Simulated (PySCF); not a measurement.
B(H)3(SH2) (BH5S), SMILES B.S (of its parts, which are bonded in the computed structure), neutral, multiplicity 1. Atoms are numbered in the order given.

```xyz
7

B     -1.3624     0.0393     0.0000
H     -1.6250    -0.5664     1.0108
H     -1.6250    -0.5664    -1.0108
H     -1.6258     1.2126     0.0000
S      0.6068    -0.1096     0.0000
H      0.9899     0.7389     0.9721
H      0.9899     0.7389    -0.9721
```

The structure is a stationary point at PBE0-D3(BJ)/def2-TZVP.

These are TDDFT-PBE0/def2-TZVPD in PySCF values and carry that method's errors.

Vertical excitations. Isolated molecule, no solvent. State labels are in the subgroup Cs.

Q: Estimate the UV-visible absorptions. (The exact figures need the calculation; the answer reports its results.)

A: 
```csv
state,symmetry,energy (eV),λ (nm),f,main pairs
S1,A",6.56,189,0.004,HOMO→LUMO+1 95 %
S2,A',6.59,188,0.001,HOMO→LUMO 97 %
S3,A",6.92,179,0.002,HOMO−1→LUMO 97 %
S4,A',7.00,177,0.031,HOMO−1→LUMO+1 95 %
S5,A",7.23,172,0.001,HOMO−2→LUMO+1 93 %
S6,A',7.50,165,0.006,"HOMO→LUMO+2 48 %, HOMO−2→LUMO 46 %"
S7,A',7.53,165,0.086,"HOMO−2→LUMO 48 %, HOMO→LUMO+2 47 %"
S8,A",7.77,159,0.029,HOMO−1→LUMO+2 93 %
S9,A",8.25,150,0.001,HOMO→LUMO+3 98 %
S10,A',8.31,149,0.052,HOMO→LUMO+4 96 %
T1,A",6.05,205,0,"HOMO→LUMO+1 80 %, HOMO−2→LUMO+1 13 %"
T2,A',6.35,195,0,HOMO→LUMO 84 %
T3,A',6.63,187,0,HOMO−1→LUMO+1 93 %
T4,A",6.76,183,0,"HOMO−1→LUMO 72 %, HOMO−2→LUMO+1 22 %"
```
Triplets are in the Tamm–Dancoff approximation, which puts them higher than full response would, so one can lie above its singlet here.
